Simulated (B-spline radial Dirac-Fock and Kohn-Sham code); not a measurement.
These are calculated numbers from a radial B-spline solver; the model is Dirac-Fock densities.

Question: This computed X-ray form factor belongs to an atom or ion in its tabulated ground configuration. Which?

```
sin θ/λ (Å⁻¹)      f₀
         0.15  96.044
         0.45  70.134
          0.6  59.846
          1.1  39.942
          1.4  33.200
          1.6  29.567
            3  14.765
            5   8.888
            6   6.879
```

Answer: Hs⁶⁺, with 102 electrons in [Rn] 5f14 6d2. f₀ tends to the number of electrons as s goes to zero, which the first rows give only roughly, and the rate of fall reflects the nuclear charge, 108.
